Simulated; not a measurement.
`C=C=[C](F)[SnH3]` + `CCN` → `CC[NH][SnH3]` + `C=C=CF`  (ligand exchange at the Sn–C bond)

Program: an electronic-structure code. Geometries: PBE0-D4/def2-TZVP. ΔE: electronic, gas phase. CBS: MP2 limit from def2 TZ/QZ plus the TZ coupled-cluster correction, frozen cores. DFT in def2-TZVPP. def2 core potentials past Kr. For Sn outer-core shells are correlated without core-valence functions, which leaves a few kJ/mol of doubt a bond. One conformer a species, not always the lowest.

```
             level  ΔE (kJ/mol)  difference from CCSD(T)/CBS
           PBE0-D4          2.8                          5.9
           ωB97X-V         -0.8                          2.3
           ωB97M-V          0.6                          3.7
            r2SCAN          2.2                          5.3
     HF/def2-TZVPP         -4.9                         -1.8
    MP2/def2-TZVPP         -0.9                          2.2
SCS-MP2/def2-TZVPP         -2.8                          0.3
   CCSD/def2-TZVPP         -1.9                          1.2
SCS-MP2/def2-QZVPP         -4.1                         -1.0
     MP2/CBS(def2)         -3.0                          0.1
       CCSD(T)/CBS         -3.1                            0
```

Largest T1 diagnostic among the species: 0.014.

In def2-TZVPP, CCSD(T) changes the Hartree–Fock value by +3.9 kJ/mol (the triples alone add +0.9 kJ/mol) and MP2 changes it by +4.0 kJ/mol.

CCSD(T)/CBS has its own doubt, a few kJ/mol and more with outer-core shells, so smaller differences from it don't rank the levels.

Wall-clock times of runs on species here (7 to 13 atoms): PBE0-D4/def2-TZVPP single point (4 runs), 1.2 to 3.5 s each; wB97M-V/def2-TZVPP single point (4 runs), 4 to 14 s each; PBE0-D4/def2-TZVP relaxation (4 runs), 7.5 to 50 s each; PBE0-D4/def2-TZVP vibrational analysis (3 runs), 47 s to 3.5 min each. They ran on 2 to 4 threads of various AMD EPYC and Arm Neoverse processors (where recorded). Some hosts were shared with other jobs. The program was a development build.
